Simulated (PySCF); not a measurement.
# Vertical ionisation of several complexes

Computed with PySCF 2.14.0, PBE0, def2-SVP on the ligands and scalar-relativistic core potentials on the metal (def2; Stuttgart 1997 for actinides; CRENBL for Ra), no spin-orbit coupling, vacuum. One electron is taken off at the relaxed geometry; the lower of the one or two spin states computed is given. Charges are Mulliken's.

```json
{"compound": "[BiBr2]+", "state": "singlet", "point group": "C2v", "M–first ligand (Å)": "2.522", "ionisation energy (eV)": "15.75", "−ε(HOMO) (eV)": "13.65", "state after": "doublet", "change of charge on M (e)": "0.26", "spin on M after (e)": "-0.12"}
{"compound": "[HfCl3(H2O)]+", "state": "singlet", "point group": "Cs", "M–first ligand (Å)": "2.290", "ionisation energy (eV)": "16.00", "−ε(HOMO) (eV)": "13.97", "state after": "doublet", "change of charge on M (e)": "0.14", "spin on M after (e)": "-0.15"}
{"compound": "[LrH2]+", "state": "singlet", "point group": "C2v", "M–first ligand (Å)": "1.865", "ionisation energy (eV)": "15.57", "−ε(HOMO) (eV)": "13.03", "state after": "doublet", "change of charge on M (e)": "0.56", "spin on M after (e)": "0.11"}
{"compound": "[Ra(NCS)]+", "state": "singlet", "point group": "C∞v", "M–first ligand (Å)": "2.418", "ionisation energy (eV)": "11.67", "−ε(HOMO) (eV)": "9.54", "state after": "doublet", "change of charge on M (e)": "0.25", "spin on M after (e)": "0.00"}
{"compound": "[Tl(OCH3)2]+", "state": "singlet", "point group": "Cs, nearly C2v", "M–first ligand (Å)": "2.010", "ionisation energy (eV)": "15.10", "−ε(HOMO) (eV)": "13.15", "state after": "doublet", "change of charge on M (e)": "0.22", "spin on M after (e)": "-0.07"}
```

Task: What follows for compound [Tl(SH)2]+, state singlet, point group C2, M–first ligand (Å) 2.383?

Result: ionisation energy (eV): 15.14, −ε(HOMO) (eV): 13.09, state after: doublet, change of charge on M (e): 0.20, spin on M after (e): -0.03.

One start shape was tried for each compound. Distances are means of the shortest metal–ligand contacts. Open shells may have lower solutions than those found. Unstable modes were found for [Tl(OCH3)2]+. Ligands: NCS thiocyanate bound by N.

Cost: 18 timed runs behind this (inputs of 3 to 11 atoms) needed 1.3 to 83 s of wall time each (median 7.2 s), on 2 threads of various Arm Neoverse and Intel Xeon processors. The hosts were shared with other jobs.
